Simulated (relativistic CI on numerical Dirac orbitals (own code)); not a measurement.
# Slater and spin-orbit integrals, Cf⁶⁶⁺

These numbers are calculated, not measured: Dirac-Coulomb-Breit CI, orbitals from a KLI potential per configuration, a model potential for QED, unscaled Slater integrals (own radial code, finite nucleus).

Slater integrals F^k, G^k are unscaled and averaged over j, outside the closed core [Ar] 3d10; ζ comes from projecting the Hamiltonian with its Breit term on Σ l·s of the shell.

- 4s²4p²: F^2(4p,4p) = 366510, ζ(4p) = 2.3894e+06 cm⁻¹; <r>(4p) = 0.2722, <r^2>(4p) = 0.08438 (bohr units).
- 4s²4p4d: ζ(4p) = 2.3915e+06, F^2(4p,4d) = 363250, G^1(4p,4d) = 442940, G^3(4p,4d) = 285040, ζ(4d) = 283070 cm⁻¹; <r>(4p) = 0.2723, <r^2>(4p) = 0.08442, <r>(4d) = 0.2704, <r^2>(4d) = 0.08383 (bohr units).
- 4s4p³: F^2(4p,4p) = 366510, G^1(4s,4p) = 478500, ζ(4p) = 2.3881e+06 cm⁻¹; <r>(4s) = 0.2607, <r^2>(4s) = 0.07676, <r>(4p) = 0.2722, <r^2>(4p) = 0.08438 (bohr units).

Averages of the first 10 configurations, taken without configuration mixing, which lowers the lowest level and can move excited configurations by several eV; other configurations of the list can lie among them:

```
Configuration  Parity  States  Average energy above the lowest level (eV)
       4s²4p²    even      15                                       591.4
      4s²4p4d     odd      60                                      1041.4
        4s4p³     odd      40                                      1057.8
       4s²4d²    even      45                                      1496.3
          4p⁴    even      15                                      1540.7
      4s²4p4f    even      84                                      1355.4
      4s4p²4d    even     300                                      1500.7
       4s²4f²    even      91                                      2121.6
      4s4p²4f     odd     420                                      1814.9
       4p²4d²    even     675                                      2417.0
```

Run time: the run behind this took 1.4 s of wall time on one thread (processor not recorded).
